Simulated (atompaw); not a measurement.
## einsteinium (Es): PAW (atompaw) pseudisation with PBE, scalar-relativistic reference atom.

```json
{
  "Element": "Es (Z = 99)",
  "Generator": "atompaw 4.2.0.5",
  "Type": "PAW",
  "Functional": "PBE",
  "Relativity": "scalar-relativistic",
  "Frozen core": "[Xe] 4f14 5d10 5f10",
  "Valence charge": "11",
  "Reference configuration": "6s2 6p6 6d1 7s0 7p0 (charge +2)",
  "Partial waves": "6s (bound): rc 1.65 bohr; 7s (bound, empty): rc 1.70 bohr; 6p (bound): rc 2.55 bohr; 7p (bound, empty): rc 3.00 bohr; 6d (bound): rc 2.80 bohr; 6d channel at 3.15 Ry: rc 2.80 bohr",
  "Local potential": "bessel scheme, radius 2.50 bohr",
  "Core correction": "smooth core density matched at 2.05 bohr",
  "Augmentation charge": "besselshape compensation charge, radius 2.35 bohr; PAW radius 3.00 bohr; waves and projectors: custom polynom vanderbiltortho"
}
```

Poles of the logarithmic derivatives, all-electron (AE) and pseudo (PS). s: poles at -5.6, 0.7 (AE) and -5.6, 0.6 (PS) Ry. p: poles at -3.0, 2.5 (AE) and -3.0, 2.6 (PS) Ry. d: poles at -0.4 (AE) and -0.4 (PS) Ry. Test radius 3.02 bohr.

- Cutoffs needed: 18 Ry and 30 Ry (the cutoffs (Ry, on a coarse ladder) from which the occupation-weighted sum of valence levels, in a spherical-Bessel basis at the reference potential, stays within 10 and 1 mRy of its value at 400 Ry)
- Ghost test: no extra level below or beside the all-electron valence levels (s, p, d, f tested) (spherical-Bessel basis up to 400 Ry, 20 bohr box)
- Lowest eigenvalue of the overlap operator: 0.43 (s channel)
- Overlap eigenvalues printed by atompaw (projector basis): 0.318, 0.987, 1.96, 6.45, 8.28, 76
- Share of each valence orbital outside the PAW sphere: 6s 0 %, 7s 54 %, 6p 2 %, 7p 83 %, 6d 27 %

Timing: the atompaw run behind this needed 12 s on one thread (processor not recorded).
